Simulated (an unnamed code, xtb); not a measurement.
One start, two levels: C2H8F2Si2, drawn as C[Si@@H](F)[SiH2]CF.

```xyz
14

C      0.4541    -1.9257     1.4786
C     -0.3841     1.9439    -1.4847
F     -2.2179     0.4904     0.2339
Si    -0.5986     0.9292     0.0668
Si     0.6595    -0.9098    -0.0738
F     -0.8666    -2.3102     1.6079
H      1.0970    -2.8275     1.4167
H      0.7510    -1.3192     2.3588
H      0.6821     2.2303    -1.5940
H     -1.0081     2.8585    -1.4170
H     -0.6984     1.3452    -2.3641
H     -0.1799     1.7197     1.2335
H      2.0699    -0.5231    -0.2234
H      0.2400    -1.7016    -1.2395
```
Charge 0, spin multiplicity 1.

With GFN2-xTB as run in xtb the first stationary point (very flat minimum (lowest mode 17 cm⁻¹; its symmetry is not resolved)) lies 42.1 kJ/mol below the start; the intended bonds are there; point group C1.

**Question.** What does PBE0/def2-TZVP, restricted in the unnamed code give from the same start?

**Answer.** The same connectivity: the first stationary point (minimum) lies 25.72 kJ/mol below the start; the intended bonds are there; point group C1.
Bonds (Å): C1–Si5 1.903, C1–F6 1.389, C1–H7 1.095, C1–H8 1.095, C2–Si4 1.861, C2–H9 1.094, C2–H10 1.093, C2–H11 1.092, F3–Si4 1.608, Si4–Si5 2.352, Si4–H12 1.490, Si5–H13 1.493, Si5–H14 1.489; angles (°): Si5–C1–F6 110.7, Si5–C1–H7 111.0, Si5–C1–H8 110.9, F6–C1–H7 108.1, F6–C1–H8 108.2, H7–C1–H8 107.8, Si4–C2–H9 110.2, Si4–C2–H10 110.4, Si4–C2–H11 111.4, H9–C2–H10 108.1, H9–C2–H11 108.2, H10–C2–H11 108.4, C2–Si4–F3 108.5, C2–Si4–Si5 112.2 (the first ones only). PBE0: Another start of this set ends 235.6 kJ/mol lower at this level (C[Si](C)(F)[SiH2]F; Cs). Bonds are judged by distance (1.2 times the sum of covalent radii, 1.32 for bridging hydrogen, 1.5 where pieces are held stiffly; atoms across a flat four-ring of two O, N, S or halogen bridges, and doubly bridged s-block atoms, are not joined).
